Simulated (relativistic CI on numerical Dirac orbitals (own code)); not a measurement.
Computed by Dirac-Coulomb-Breit CI, orbitals from a KLI potential per configuration, model QED, unscaled Slater integrals (own radial code, finite nucleus).

The strongest absorption lines from the ground level of an ion, among the configurations computed and to levels below about 79.9 eV (vacuum wavelength in nm, gf): 16.045 (0.45), 16.621 (1.2), 16.681 (1), 16.878 (0.41), 17.350 (1.2), 17.362 (0.99), 17.556 (0.51), 17.673 (0.3).

(1) Which ion is it?
A. Ac15+
B. Bi9+
C. At11+
D. At9+

Answers

(1) C. At11+ has 74 electrons and the ground level 5s2.5p6.5d6 5D_4; the strongest line goes to 5s2.5p6.5d5.6p 3G°_5. The pattern of lines fixes the number of electrons, and along that sequence the line energies rise steadily with the charge (about as its square where n changes within one kind of shell, about linearly where n is kept but much faster in heavy ions where fine structure, which grows about as Z⁴, sets the gap, and irregularly where shells cross), which fixes Z. Configurations outside the model, such as inner-shell arrays, can give stronger lines. At this charge energies of transitions that change n are usually good to better than 1 %, and those within a shell (Δn = 0) to a few per cent. Terms inside the open d or f shell come out 10 to 20 % too wide with unscaled integrals. Levels and lines within the n = 5 or 6 shells can be off by up to 10 % or somewhat more, and those that change n by about 2 %, since core polarisation is missing.

LS names give the leading component of a level, which can be under half, so a name can repeat, a term be missing and a line seem to break the LS rules.

Cost: the calculation behind this took 2.6 s of wall time on one thread (processor not recorded).
